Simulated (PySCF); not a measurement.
## Ionisation energy along the 18-electron series

Calculated with PySCF 2.14 and a two-component X2C-1e Hamiltonian (Gaussian nucleus, no Breit or QED terms), each ion in its own even-tempered basis scaled to its charge; GMP2 freezes 1s2 and drops the highest virtual spinors. Values in eV. NIST values: (m) measured, (s) semi-empirical, (t) theoretical.

```csv
ion,configuration,GHF (spin-free),GMP2 (spin-free),GHF (screened spin-orbit),GMP2 (screened spin-orbit),NIST
Pu⁷⁶⁺,[Ar],10540.6,10541.8,10235.9,10237.1,10230 ± 110 (t)
Cm⁷⁸⁺,[Ar],11098.9,11100.1,10763.2,10764.5,10760 ± 120 (t)
```

**Question.** Fill in the row of Am⁷⁷⁺.

**Answer.** configuration: [Ar]; GHF (spin-free): 10817.7; GMP2 (spin-free): 10818.9; GHF (screened spin-orbit): 10497.8; GMP2 (screened spin-orbit): 10499.0; NIST: 10490 ± 120 (t).
